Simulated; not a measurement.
Coupled-cluster diagnostics for RuO4.

Geometry of the singlet (PBE-D4/def2-SVP):

```xyz
5

Ru    0.0000    0.0000    0.0000
O    -1.4510   -0.0750   -0.8718
O    -0.0865   -1.0443    1.3316
O     0.2524    1.5857    0.5413
O     1.2851   -0.4664   -1.0011
```

In the def2 sets Ru takes a core potential; there is no spin–orbit coupling. Correlated methods freeze 4 core orbitals; core or outer-core shells of Ru are correlated, in sets that lack core-valence functions.

Task: Estimate the CCSD(T) correlation energy, the shares of MP2 and (T), T1 and the reference's ⟨S²⟩ for: charge 0, singlet, own geometry in def2-TZVPP; and the rough time on 2 threads of Intel Xeon 6975P-C on a shared host.

Result: 
```json
{"state": "charge 0, singlet, own geometry", "basis": "def2-TZVPP", "correlation (eV)": "-50.570", "MP2 share (%)": "108.0", "(T) share (%)": "8.5", "T1": "0.031", "⟨S²⟩ (pure)": "0.00 (0.00)", "wall time": "65 s", "remarks": "restricted SCF unstable"}
```
Customary marks for T1 are 0.02 (closed shells), 0.045 (open shells) and about 0.05 (3d metals). T1 exceeds 0.02 in 1 of 1 rows and 0.045 in 0; the higher it lies, the less the single-reference result can be trusted.
